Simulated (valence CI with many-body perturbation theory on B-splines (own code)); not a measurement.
E1 transitions of Lv⁵¹⁺

Computed by valence CI with perturbative core correlation (CI+MBPT): five valence electrons over a frozen Dirac-Fock core [Kr] 4d10 4f14, radial functions for each j: 11 s, 11 p, 10 d, 8 f, 5 g, 2 h, with the one-electron correlation potential Σ1, the two-electron term Σ2, the three-electron term Σ3, Breit, model QED; selected CI, second order for the rest, scaled by the run's own slope (own B-spline code, finite nucleus).

No measured spectrum was set against this ion. As an estimate, large intervals hold to a few tenths of a per cent, small ones and those within an open d or f shell to about a per cent. The list stops below the first excitations out of the core. The start configuration was taken from a lighter ion of the sequence.

Lines 1 to 7 of 7 in falling wavelength, among levels below 407.55 eV, chosen from the strongest by gf and those to the six lowest levels. Wavelengths and rates use the calculated energies. Electric multipoles are in the length gauge, E1 and E2 with the static RPA response of the core. Weak lines are less certain than strong ones. Lines between different terms over intervals too small for the method are left out, as are lines whose strength nearly cancels.

Levels are named by their leading jj configuration (3d3/2^4 stands for four electrons in 3d with j = 3/2), which in mixed levels can hold well under half, so a name can repeat and another be missing.

```
λ vac (nm)                       Upper                       Lower   A (s⁻¹)  S (a.u.) with core polarisation  S without
     13.42  (5s^2 5p1/2 5p3/2^2) J=3/2  (5s^2 5p1/2^2 5d5/2) J=5/2  1.10e+06                         5.25e-06   6.57e-06
     12.81  (5s^2 5p1/2 5p3/2^2) J=5/2  (5s^2 5p1/2^2 5d5/2) J=5/2  4.54e+06                         2.82e-05   3.40e-05
     8.031  (5s^2 5p1/2 5p3/2^2) J=3/2  (5s^2 5p1/2^2 5d3/2) J=3/2  1.34e+05                         1.37e-07   2.17e-07
     7.808  (5s^2 5p1/2 5p3/2^2) J=5/2  (5s^2 5p1/2^2 5d3/2) J=3/2  1.16e+05                         1.64e-07   1.77e-08
     7.496  (5s^2 5p1/2 5p3/2^2) J=1/2  (5s^2 5p1/2^2 5d3/2) J=3/2  2.25e+07                         9.37e-06   9.75e-06
     6.758  (5s^2 5p1/2^2 5d3/2) J=3/2  (5s^2 5p1/2^2 5p3/2) J=3/2  6.89e+10                         4.20e-02   4.68e-02
     5.051  (5s^2 5p1/2^2 5d5/2) J=5/2  (5s^2 5p1/2^2 5p3/2) J=3/2  1.06e+12                         4.05e-01   4.51e-01
```

The run behind this took 99 s of wall time on one thread of Arm Neoverse V1. The host was shared with other jobs.
